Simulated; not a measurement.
Results of a calculation; reference values are marked as such.
Kinetic energies: the exact non-interacting value of the Kohn-Sham orbitals and orbital-free approximations, in hartree. Species: Rb+ [Kr]; Os58+ [Ar]; Sn3+ [Kr] 4d10 5s1. Code: a radial shooting solver on a logarithmic mesh with Libxc functionals. Model: non-relativistic Kohn-Sham, r2SCAN, spin-polarised, spherical densities, point nucleus; meta-GGA in the generalised Kohn-Sham scheme. Every spin shell is full or empty, so the densities are truly spherical. Functionals are evaluated on that one density, not self-consistently.

functional          Rb+    Os58+     Sn3+
exact           2938.40  12808.6  6021.27
Thomas-Fermi     2768.0    11947   5703.4
von Weizsacker   1350.2   6029.8   2504.6
TF + vW/9        2918.0    12617   5981.7
TF + vW/5        3038.1    13153   6204.3
APBEK            2942.5    12720   6029.7
revAPBEK         2948.8    12748   6040.5
Thakkar          2924.8    12648   5988.0
Pearson          2908.3    12563   5966.9
LKT              3572.8    15569   7179.5
PG1              3439.5    14982   6931.7
DePristo-Kress   2937.0    12702   6016.8
Ernzerhof        2927.9    12674   5998.6

Cost: 3 timed runs behind this took 0.12 to 0.22 s of wall time each, on one thread (processor not recorded).
